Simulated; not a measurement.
Db XIII, 93 electrons, occupied as [Rn] 5f7.

All-electron calculation, Dirac Kohn-Sham, PBE, spin-unpolarised, spherical densities, point nucleus; open shells fill j = l - 1/2 first. Program: a radial shooting solver on a logarithmic mesh with Libxc functionals.

Energy parts (eV):
part                       energy
total                 -1081634.38
kinetic                1465975.14
electron-nucleus      -2902660.98
Hartree                 371610.60
exchange-correlation    -16559.15

Orbitals (lengths in bohr, moments of r in powers of bohr):
1s1/2: occ. 2; eigenvalue (eV) -162047.9; <r> 0.01100; <1/r> 162.0
2s1/2: occ. 2; eigenvalue (eV) -32117.79; <r> 0.04530; <1/r> 42.32
2p1/2: occ. 2; eigenvalue (eV) -31068.45; <r> 0.03589; <1/r> 42.03
2p3/2: occ. 4; eigenvalue (eV) -23476.02; <r> 0.04810; <1/r> 26.61
3s1/2: occ. 2; eigenvalue (eV) -8612.712; <r> 0.1191; <1/r> 15.02
3p1/2: occ. 2; eigenvalue (eV) -8143.440; <r> 0.1111; <1/r> 14.85
3p3/2: occ. 4; eigenvalue (eV) -6334.024; <r> 0.1328; <1/r> 10.74
3d3/2: occ. 4; eigenvalue (eV) -5646.482; <r> 0.1136; <1/r> 10.65
3d5/2: occ. 6; eigenvalue (eV) -5314.805; <r> 0.1197; <1/r> 9.959
4s1/2: occ. 2; eigenvalue (eV) -2532.800; <r> 0.2562; <1/r> 6.413
4p1/2: occ. 2; eigenvalue (eV) -2315.122; <r> 0.2529; <1/r> 6.278
4p3/2: occ. 4; eigenvalue (eV) -1812.393; <r> 0.2935; <1/r> 4.877
4d3/2: occ. 4; eigenvalue (eV) -1484.984; <r> 0.2859; <1/r> 4.708
4d5/2: occ. 6; eigenvalue (eV) -1398.906; <r> 0.2971; <1/r> 4.464
4f5/2: occ. 6; eigenvalue (eV) -968.3183; <r> 0.2776; <1/r> 4.240
4f7/2: occ. 8; eigenvalue (eV) -943.6807; <r> 0.2828; <1/r> 4.148
5s1/2: occ. 2; eigenvalue (eV) -781.8205; <r> 0.5120; <1/r> 2.948
5p1/2: occ. 2; eigenvalue (eV) -689.3356; <r> 0.5242; <1/r> 2.831
5p3/2: occ. 4; eigenvalue (eV) -550.3432; <r> 0.6030; <1/r> 2.300
5d3/2: occ. 4; eigenvalue (eV) -417.4868; <r> 0.6422; <1/r> 2.105
5d5/2: occ. 6; eigenvalue (eV) -396.4806; <r> 0.6658; <1/r> 2.011
6s1/2: occ. 2; eigenvalue (eV) -284.0420; <r> 1.010; <1/r> 1.384
6p1/2: occ. 2; eigenvalue (eV) -249.8800; <r> 1.068; <1/r> 1.294
5f5/2: occ. 6; eigenvalue (eV) -240.7102; <r> 0.7715; <1/r> 1.673
5f7/2: occ. 1; eigenvalue (eV) -236.3224; <r> 0.7846; <1/r> 1.641
6p3/2: occ. 4; eigenvalue (eV) -214.5780; <r> 1.216; <1/r> 1.092
6d3/2: occ. 0; eigenvalue (eV) -168.5151; <r> 1.378; <1/r> 0.9531
6d5/2: occ. 0; eigenvalue (eV) -163.6261; <r> 1.418; <1/r> 0.9216
7s1/2: occ. 0; eigenvalue (eV) -143.0242; <r> 1.822; <1/r> 0.7449

The highest occupied level is 6p3/2 at -214.58 eV. The density falls to 0.001 e/bohr^3 at r = 2.43 bohr.

Cost: the calculation behind this took 0.29 s of wall time on one thread (processor not recorded).
